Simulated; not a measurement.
Reactions of CH7FSi2 (`C[SiH2][SiH2]F`).

Computed with an electronic-structure code on PBE0-D4/def2-TZVP structures; ΔE is electronic, products minus reactants. CCSD(T)/CBS is the MP2 limit (def2-TZVPP, def2-QZVPP) plus CCSD(T) − MP2 in def2-TZVPP, frozen cores. This one scheme is used for every species. Functionals use def2-TZVPP. For As, Ga, Ge outer-core shells are correlated without core-valence functions, which leaves a few kJ/mol of doubt a bond. Scalar relativity is left out up to krypton. One conformer a species, not always the lowest.

```tsv
reaction	B2PLYP (kJ/mol)
`C[SiH2][SiH2]F` + `FCC(F)Cl` → `C[SiH2][SiH](F)F` + `FCCCl`	-226
`C[SiH2][SiH2]F` + `[SiH3]CC[AsH2]` → `C[SiH2][SiH2][AsH2]` + `FCC[SiH3]`	133
`C[SiH2][SiH2]F` + NH₃ → `C[SiH2][SiH2]N` + H–F	90
`C[SiH2][SiH2]F` + `O[SiH2][S][GeH3]` → `C[SiH2][SiH](O)F` + `[SiH3][S][GeH3]`	-13
`C[SiH2][SiH2]F` + `[NH2][GeH3]` → `F[SiH2][NH][GeH3]` + `C[SiH3]`	-97
`C[SiH2][SiH2]F` + `[SiH3]NPS` → `C[SiH2]NPS` + `F[SiH2][SiH3]`	-2
`C[SiH2][SiH2]F` + `C[NH][Ga]([F])[Cl]` → `CN[SiH2]F` + `C[SiH2][Ga]([F])[Cl]`	-79
`C[SiH2][SiH2]F` + `BN([SiH3])CC` → `BN([SiH3])[SiH2]C` + `CC[SiH2]F`	-121
`C[SiH2][SiH2]F` + `C[SiH](S)Cl` → `C[SiH2]S[SiH](C)Cl` + `F[SiH3]`	-76
`C[SiH2][SiH2]F` + `NC[SiH3]` → `F[SiH2]NC[SiH3]` + `C[SiH3]`	-80
```

(1) Give the CCSD(T)/CBS values in the same order. (Estimate.)

Largest T1 diagnostic: 0.013, for `C[SiH2][Ga]([F])[Cl]`.

Results:

(1) The program gave: -229, 134, 82, -13, -96, -4, -75, -123, -82, -79 kJ/mol.

Wall-clock times of runs on species here: PBE0-D4/def2-TZVP vibrational analysis (25 runs), 1.2 s to 7.2 min each. They ran on 2 to 4 threads of various AMD EPYC, Arm Neoverse and Intel Xeon processors (where recorded), plus one NVIDIA H100 GPU for 3 of the runs. Some shared hosts and GPUs; development build.
